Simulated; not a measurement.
Energy profile

The step: CH₃AlCl₂ ([CH3][Al]([Cl])[Cl]) + CH₃N ([CH2][NH]) → C₂H₆AlCl₂N ([CH3][CH2][NH][Al]([Cl])[Cl]); bonds formed: C2–C6; dative contacts that become bonds: Al1–N5; bonds broken: Al1–C2 (atoms numbered as in the saddle structure below).

Al1  (-0.844, -0.371, -0.764)
C2  (0.308, -0.808, 0.934)
Cl3  (-0.284, -1.668, -2.319)
Cl4  (-2.830, -0.327, -0.071)
N5  (-0.205, 1.402, -0.931)
C6  (0.812, 0.974, -0.167)
H7  (-0.113, -1.819, 0.777)
H8  (-0.140, -0.407, 1.843)
H9  (1.374, -0.975, 1.071)
H10  (-0.800, 2.063, -0.442)
H11  (1.617, 0.453, -0.680)
H12  (1.106, 1.483, 0.749)
(Å)

Electronic energies by CCSD(T) at an estimated basis limit (MP2 extrapolated from triple and quadruple zeta, plus CCSD(T) − MP2 in triple zeta), on PBE0-D4/def2-TZVP structures; C₂H₆AlCl₂N, singlet; no counterpoise correction. Computed with an electronic-structure code (basis: def2-TZVPP and def2-QZVPP); correlated methods freeze the cores. Extrapolation: Hartree–Fock as exp(−7.88 √X), correlation as X^−2.97.

Problem. Give the profile in kJ/mol, counted from the separated reactants. (To be estimated.)

Solution. By the calculation:
| point | kJ/mol |
| --- | --- |
| separated: CH₃AlCl₂ (linked as [CH3][Al]([Cl])[Cl]; Al1, C2, Cl3, Cl4, H7, H8, H9; singlet) + CH₃N (linked as [CH2][NH]; N5, C6, H10, H11, H12; singlet) | 0.0 |
| start structure | -142.0 |
| saddle | 7.0 |
| end structure | -175.4 |

No T1 diagnostic of these runs exceeds 0.014.

For scale, one of the runs: CCSD(T)/def2-TZVPP, 303 basis functions, launched by `dft run in.yaml --threads 8 --pin off --events-out ev --progress --plain --max-ram 19148MiB`. Hardware: 8 CPU threads of an Intel Xeon, shared host. Wall time 4.5 min; peak host memory 10 GiB.
